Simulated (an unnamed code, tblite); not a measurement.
Spin states of Ru(C5H4Me)(CO)2(SCN) (C₉H₇NO₂RuS), formally d⁶, each relaxed with r2SCAN-D4/def2-SVP in the unnamed code. Electronic energies in the gas phase.

In the def2 sets Ru takes a core potential, while STO-3G treats all electrons; there is no spin–orbit coupling. The xTB rows come from tblite. Correlated methods freeze 17 core orbitals; core or outer-core shells of Ru are correlated, in sets that lack core-valence functions.

Singlet geometry:

| atom | x (Å) | y (Å) | z (Å) |
| --- | --- | --- | --- |
| Ru1 | -0.088 | 0.538 | -0.940 |
| C2 | -0.402 | -0.559 | 1.101 |
| C3 | -0.021 | -1.956 | 1.447 |
| C4 | 0.419 | 0.605 | 1.265 |
| C5 | -0.354 | 1.759 | 0.890 |
| C6 | -1.635 | 1.305 | 0.454 |
| C7 | -1.659 | -0.131 | 0.572 |
| H8 | -0.497 | -2.681 | 0.773 |
| H9 | -0.353 | -2.173 | 2.476 |
| H10 | 1.069 | -2.094 | 1.404 |
| H11 | 1.443 | 0.602 | 1.643 |
| H12 | -0.025 | 2.797 | 0.941 |
| H13 | -2.458 | 1.936 | 0.117 |
| H14 | -2.503 | -0.782 | 0.339 |
| C15 | 1.272 | 1.574 | -1.675 |
| O16 | 2.110 | 2.244 | -2.094 |
| C17 | -1.108 | 0.690 | -2.493 |
| O18 | -1.783 | 0.810 | -3.420 |
| S19 | 0.967 | -1.460 | -1.817 |
| C20 | 2.333 | -1.487 | -0.842 |
| N21 | 3.273 | -1.537 | -0.139 |

Triplet geometry:

Cartesian coordinates in Å:
```
Ru 0.2330 0.9763 -0.8186
C -0.1892 -1.2518 0.1783
C 0.4436 -1.9240 1.3445
C -1.3582 -0.4307 0.1883
C -1.7112 -0.1064 -1.1636
C -0.7105 -0.6662 -2.0192
C 0.2590 -1.3091 -1.1828
H 1.5386 -1.8179 1.3293
H 0.2116 -3.0036 1.3142
H 0.0658 -1.5188 2.2929
H -1.9056 -0.1356 1.0861
H -2.5919 0.4541 -1.4795
H -0.6805 -0.6061 -3.1080
H 1.1423 -1.8454 -1.5338
C -0.2338 2.7310 -0.2383
O -0.5675 3.7796 0.0914
C 1.8822 1.4688 -1.5838
O 2.8824 1.7204 -2.0990
S 1.6248 1.1640 1.5635
C 0.3140 1.1768 2.5788
N -0.6488 1.1446 3.2593
```

Only these spin states were relaxed. A quintet, which d6 allows, wasn't run and may lie lower.

Second-order perturbation terms are unreliable where d shells bring near-degenerate states, and here MP2/def2-SVP lies more than 0.4 eV from the median of the functionals without such a term.

| level | triplet − singlet (kcal/mol) | lowest of these | remarks |
| --- | --- | --- | --- |
| GFN1-xTB | 41.8 | singlet | – |
| HF/STO-3G | 36.3 | singlet | spin-contaminated (⟨S²⟩ 2.21) (triplet) |
| PBE0-D4/def2-SVP | 51.5 | singlet | – |
| MP2/def2-SVP | 73.2 | singlet | test for broken spin undecided (singlet) |

Problem. Estimate the rows for GFN2-xTB, HF/def2-SVP, PBE-D4/def2-SVP.

Solution. 
```json
{"level": "GFN2-xTB", "triplet − singlet (kcal/mol)": "38.6", "lowest of these": "singlet", "remarks": "–"}
{"level": "HF/def2-SVP", "triplet − singlet (kcal/mol)": "35.4", "lowest of these": "singlet", "remarks": "test for broken spin undecided (singlet)"}
{"level": "PBE-D4/def2-SVP", "triplet − singlet (kcal/mol)": "47.9", "lowest of these": "singlet", "remarks": "–"}
```

The xTB methods have no spin-polarisation term.

Problem. How do the metal–ligand distances follow the spin state?

Solution. 
```json
{"state": "singlet", "donor atoms": "8", "mean metal–ligand distance (Å)": "2.183", "range (Å)": "1.86–2.42", "Mulliken spin on the metal (PBE0)": "0"}
{"state": "triplet", "donor atoms": "8", "mean metal–ligand distance (Å)": "2.274", "range (Å)": "1.88–2.77", "Mulliken spin on the metal (PBE0)": "1.19"}
```

⟨S²⟩ at PBE0-D4/def2-TZVP: singlet 0.00 (pure 0.00).

Time and hardware: timed runs behind this (inputs of 21 atoms), wall time on Arm Neoverse V1. For example: PBE-D4/def2-SVP single point in the unnamed code (2 runs), 8.6 to 15 s each on 4 threads; PBE0-D4/def2-SVP single point in the unnamed code (2 runs), 14 to 26 s each on 4 threads; MP2/def2-SVP single point in the unnamed code (2 runs), 14 to 37 s each on 4 threads; r2SCAN-D4/def2-SVP relaxation in the unnamed code (2 runs), 84 s to 5 min each on 4 threads. The hosts were shared, and the unnamed code was a development build.
